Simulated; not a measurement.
Input:

Input:
```yaml
crystal:
  periodic: [false, false, false]
  atoms:
    - {symbol: N, position_ang: [-0.00019178, 0.02806202, -0.31964963]}
    - {symbol: O, position_ang: [1.09765687, -0.02347822, 0.13820486]}
    - {symbol: O, position_ang: [-1.09748907, -0.00107604, 0.14148857]}
basis:
  gaussian:
    orbitals: aug-cc-pVDZ
magnetization: {spin_polarized: true, initial_magnetization: 1}
correlation: {method: ccsd_t, electrons: outside_noble_gas}
output: {forces: true}
```

What final total energy does it print?

-204.65162 Eh (CCSD(T)/aug-cc-pVDZ). The basis has 69 functions.
